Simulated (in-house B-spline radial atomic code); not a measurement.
The outermost shell (largest non-relativistic mean radius) with and without relativity; Dirac values are averaged over j. Computed with a B-spline radial code for spherical atoms: non-relativistic Hartree-Fock and Dirac-Hartree-Fock, averages of the configuration (point nuclei without relativity, finite nuclei with it).

```json
{"ion": "Ca4+", "configuration": "[Ne] 3s2 3p4", "outermost shell": "3p", "radius non-relativistic (bohr)": "1.1679", "radius Dirac (bohr)": "1.1664", "radius change (%)": "-0.13257", "level non-relativistic (eV)": "-86.053", "level Dirac (eV)": "-86.1", "spin-orbit splitting (eV)": "0.47026"}
{"ion": "Sc4+", "configuration": "[Ne] 3s2 3p5", "outermost shell": "?", "radius non-relativistic (bohr)": "?", "radius Dirac (bohr)": "?", "radius change (%)": "?", "level non-relativistic (eV)": "?", "level Dirac (eV)": "?", "spin-orbit splitting (eV)": "?"}
{"ion": "Cu4+", "configuration": "[Ar] 3d7", "outermost shell": "3d", "radius non-relativistic (bohr)": "0.79592", "radius Dirac (bohr)": "0.79864", "radius change (%)": "0.34147", "level non-relativistic (eV)": "-84.269", "level Dirac (eV)": "-83.764", "spin-orbit splitting (eV)": "0.36988"}
{"ion": "Te4+", "configuration": "[Kr] 4d10 5s2", "outermost shell": "5s", "radius non-relativistic (bohr)": "1.9735", "radius Dirac (bohr)": "1.907", "radius change (%)": "-3.3698", "level non-relativistic (eV)": "-54.490", "level Dirac (eV)": "-56.493", "spin-orbit splitting (eV)": "-"}
{"ion": "I4+", "configuration": "[Kr] 4d10 5s2 5p1", "outermost shell": "5p", "radius non-relativistic (bohr)": "2.082", "radius Dirac (bohr)": "2.0573", "radius change (%)": "-1.1857", "level non-relativistic (eV)": "-49.341", "level Dirac (eV)": "-49.744", "spin-orbit splitting (eV)": "1.527"}
{"ion": "Yb4+", "configuration": "[Xe] 4f12", "outermost shell": "?", "radius non-relativistic (bohr)": "?", "radius Dirac (bohr)": "?", "radius change (%)": "?", "level non-relativistic (eV)": "?", "level Dirac (eV)": "?", "spin-orbit splitting (eV)": "?"}
{"ion": "Cf4+", "configuration": "[Rn] 5f8", "outermost shell": "6p", "radius non-relativistic (bohr)": "1.6478", "radius Dirac (bohr)": "1.5433", "radius change (%)": "-6.3448", "level non-relativistic (eV)": "-68.081", "level Dirac (eV)": "-73.507", "spin-orbit splitting (eV)": "16.19"}
```

**Question.** Fill in the row of Sc4+.

**Answer.** outermost shell: 3p; radius non-relativistic (bohr): 1.0962; radius Dirac (bohr): 1.0945; radius change (%): -0.15372; level non-relativistic (eV): -92.640; level Dirac (eV): -92.701; spin-orbit splitting (eV): 0.60697.

**Question.** Fill in the row of Yb4+.

**Answer.** outermost shell: 5p; radius non-relativistic (bohr): 1.3944; radius Dirac (bohr): 1.3498; radius change (%): -3.1958; level non-relativistic (eV): -78.674; level Dirac (eV): -81.235; spin-orbit splitting (eV): 7.6182.

**Question.** Which member changes most?

**Answer.** Californium (Cf4+): its 6p shell contracts by 6.3 %.

Timing: 14 timed runs behind this took 0.03 to 1.8 s of wall time each (median 0.47 s), on one thread (processor not recorded).
